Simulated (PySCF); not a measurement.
The vertical singlet excitations below were computed for one of the candidates. Level of theory: TDDFT CAM-B3LYP/def2-SVPD, vertical, gas phase, core orbitals frozen in the response in PySCF 2.14.0, density-fitted response routines. Geometries: PBE0-D3(BJ)/def2-SVP, one conformer each.

```json
{"state": "S1", "ν̃ (cm⁻¹)": "32030", "f": "0.0001", "main configurations (H = HOMO, L = LUMO)": "H-1→L (88%), H-1→L+4 (9%)"}
{"state": "S2", "ν̃ (cm⁻¹)": "39310", "f": "0.050", "main configurations (H = HOMO, L = LUMO)": "H→L (78%), H-2→L+1 (10%)"}
{"state": "S3", "ν̃ (cm⁻¹)": "44290", "f": "0.178", "main configurations (H = HOMO, L = LUMO)": "H-2→L (70%), H→L+1 (16%), H→L (12%)"}
{"state": "S4", "ν̃ (cm⁻¹)": "52910", "f": "0.337", "main configurations (H = HOMO, L = LUMO)": "H→L+1 (63%), H-2→L (20%)"}
{"state": "S5", "ν̃ (cm⁻¹)": "54100", "f": "0.0001", "main configurations (H = HOMO, L = LUMO)": "H-1→L+1 (94%)"}
{"state": "S6", "ν̃ (cm⁻¹)": "54810", "f": "0.385", "main configurations (H = HOMO, L = LUMO)": "H-2→L+1 (70%), H→L+1 (13%)"}
{"state": "S7", "ν̃ (cm⁻¹)": "58080", "f": "0.0012", "main configurations (H = HOMO, L = LUMO)": "H-4→L (47%), H-1→L+4 (37%)"}
{"state": "S8", "ν̃ (cm⁻¹)": "58750", "f": "0.0001", "main configurations (H = HOMO, L = LUMO)": "H→L+2 (74%), H→L+3 (14%)"}
{"state": "S9", "ν̃ (cm⁻¹)": "60080", "f": "0.020", "main configurations (H = HOMO, L = LUMO)": "H-1→L+2 (80%)"}
{"state": "S10", "ν̃ (cm⁻¹)": "61330", "f": "0.0003", "main configurations (H = HOMO, L = LUMO)": "H-5→L (60%), H-1→L+4 (16%), H-4→L (14%)"}
```

Orbital energies (eV): HOMO-3 -11.80, HOMO-2 -9.22, HOMO-1 -9.09, HOMO -8.75, LUMO -0.88, LUMO+1 0.44, LUMO+2 1.23.

**Question.** Which structure fits?
A. `CCCC#CC(=O)OC`
B. `C(c1cccc(c1)F)(=O)C`
C. `CC1=CC(C(=O)F)=CC=C1`
D. `C=C1C[C@@H](C(=O)O)[C@@H]1C`

**Answer.** B. Its S1, at 3.97 eV, is the lowest among the candidates; the nearest of the others has S1 at 4.89 eV. S1 is HOMO-1→LUMO (88%), HOMO-1→LUMO+4 (9%). Löwdin shares by element: HOMO carbon 64% or more (atoms not listed hold the other 36%); LUMO carbon 44% or more, oxygen 18% (atoms not listed hold the other 38%). At the same level the other candidates give, for their lowest levels:
- `C=C1C[C@@H](C(=O)O)[C@@H]1C`: 5.88 eV (f 0.002); 6.90 eV (f 0.331); 7.06 eV (f 0.097); 7.23 eV (f 0.005); 7.48 eV (f 0.012); HOMO -8.60, LUMO 0.89 eV
- `CCCC#CC(=O)OC`: 4.99 eV (f 0.000); 5.86 eV (f 0.001); 5.94 eV (f 0.122); 6.79 eV (f 0.000); 7.39 eV (f 0.129); HOMO -9.22, LUMO 0.09 eV
- `Cc1cccc(C(=O)F)c1`: 4.89 eV (f 0.036); 5.45 eV (f 0.006); 5.50 eV (f 0.186); 6.58 eV (f 0.478); 6.78 eV (f 0.437); T1 3.69 eV; HOMO -8.84, LUMO -0.89 eV

Conformer computed: `[CH3:1][C:2](=[O:3])[c:4]1[cH:5][cH:6][cH:7][c:8]([F:9])[cH:10]1`: C1–C2–C4–C5 180°.
Triplets come from the Tamm–Dancoff approximation.

Timing: 4 timed runs behind this (TDDFT CAM-B3LYP/def2-SVPD; inputs of 17 to 19 atoms) needed 2.1 to 5.9 min of wall time each, on one thread of Arm Neoverse V1 (where recorded). Some hosts were shared with other jobs.
